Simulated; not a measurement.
All-electron atom: the mendelevium ion Md27+ in [Xe] 4f14 5d6. All-electron calculation, non-relativistic Kohn-Sham, PBE, spin-polarised, spherical densities, point nucleus; open shells are filled with parallel spins first (spin-orbit coupling, left out, can overturn this in heavy ions); relativity is left out, which matters for an element this heavy. Program: a radial shooting solver on a logarithmic mesh with Libxc functionals.

X-ray form factor f0, the Fourier transform of the density (f0(0) = 74):

sin(theta)/lambda (1/angstrom)  f0 (electrons)
0.05                                    73.814
0.1                                     73.262
0.15                                    72.359
0.2                                     71.131
0.25                                    69.613
0.3                                     67.843
0.4                                     63.734
0.5                                     59.175
0.6                                     54.513
0.8                                     45.873
1                                       38.865
1.25                                    32.211
1.5                                     27.016
2                                       19.282

The calculation behind this took 0.23 s of wall time on one thread (processor not recorded).
